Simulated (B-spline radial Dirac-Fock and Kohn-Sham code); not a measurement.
# Pa⁵⁺: non-radiative channels of the 1s vacancy

System: Pa⁵⁺ in the configuration [Xe] 4f14 5d10 6s2 6p6, inside a Watson sphere of charge -5 and radius 1.8 Å (a model of the Madelung potential; inside it an electron's potential energy is raised by 40.0 eV).

These are calculated numbers from a radial atomic solver; the model is one-electron (LDA, Dirac) transition rates at Dirac-Fock energies. Kinetic energies are configuration averages from the vacuum level; the two-hole energies are estimated from single-hole states. The rates lack the Breit term, which in heavy atoms raises K-L1L1 and K-L1L2.

```csv
transition,kinetic energy (eV),width (meV),share (%)
K-L1L1,70027.3,197,9.8
K-L1L2,70833.2,311,15.4
K-L2L2,71535.9,21.4,1.1
K-L1L3,74451.8,176,8.7
K-L2L3,75189.6,388,19.2
K-L3L3,78801.7,126,6.3
K-L1M1,85958.7,80.7,4.0
K-L1M2,86302.0,72.5,3.6
K-L2M1,86748.0,51.2,2.5
K-L1M3,87149.6,43.2,2.1
K-L2M3,87943.5,80.3,4.0
K-L1N1,90003.8,21.3,1.1
K-L1N2,90163.3,19.1,0.9
K-L3M1,90335.9,28.0,1.4
K-L1N3,90386.6,11.4,0.6
K-L3M2,90684.1,69.4,3.4
K-L2N1,90802.4,12.8,0.6
K-L2N3,91186.2,20.3,1.0
K-L3M3,91535.6,52.7,2.6
K-L3M4,92085.2,13.0,0.6
K-L3N2,94546.5,17.3,0.9
K-L3N3,94770.7,13.4,0.7
K-M1M2,102097.9,12.1,0.6
K-M2M3,103283.1,14.6,0.7
```

The listed channels hold 92 % of the non-radiative rate. Summed by principal shells, of 2.02 eV in all: KLL 60.4 %, KLM 26.1 %, KLN 6.8 %, KMM 2.7 %, KLO 1.6 %, KMN 1.4 %.
